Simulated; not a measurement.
Results of a calculation; reference values are marked as such.
All-electron atom: Cf+ in [Rn] 5f10 7s1. Level of theory: scalar-relativistic Kohn-Sham, BLYP, spin-polarised, spherical densities, finite nucleus; open shells are filled with parallel spins first (spin-orbit coupling, left out, can overturn this in heavy ions); Fermi nuclear charge, rms radius 5.84 fm (estimated from 0.836 A^(1/3) + 0.57 fm) (a radial shooting solver on a logarithmic mesh with Libxc functionals).

Normalised radial functions P(r) = r R(r), r in bohr:

| r | 6p down | 5f down |
|---|---|---|
| 0.0009719 | 0.0026 | 0.0000 |
| 0.001558 | 0.0055 | 0.0000 |
| 0.002518 | 0.0116 | 0.0000 |
| 0.004069 | 0.0239 | 0.0000 |
| 0.006524 | 0.0470 | 0.0000 |
| 0.01054 | 0.0871 | 0.0002 |
| 0.01704 | 0.1400 | 0.0013 |
| 0.02732 | 0.1689 | 0.0063 |
| 0.04415 | 0.0886 | 0.0283 |
| 0.07134 | -0.1342 | 0.1048 |
| 0.1144 | -0.2088 | 0.2841 |
| 0.1848 | 0.1725 | 0.4932 |
| 0.2987 | 0.2190 | 0.3361 |
| 0.4789 | -0.4193 | -0.3765 |
| 0.7739 | -0.0388 | -0.9543 |
| 1.251 | 0.8507 | -0.8096 |
| 2.005 | 0.6950 | -0.4123 |
| 3.24 | 0.1908 | -0.1427 |
| 5.237 | 0.0151 | -0.0306 |
| 8.396 | 0.0002 | -0.0028 |

6p down: eigenvalue -29.730 eV, 4 radial nodes at r = 0.0546, 0.155, 0.353, 0.788 bohr, <r> = 1.67 bohr, 90 % of the charge inside 2.43 bohr. 5f down: eigenvalue -9.194 eV, 1 radial node at r = 0.384 bohr, <r> = 1.21 bohr, 90 % of the charge inside 1.99 bohr.

Run time: the run behind this took 0.35 s (wall time) on one thread (processor not recorded).
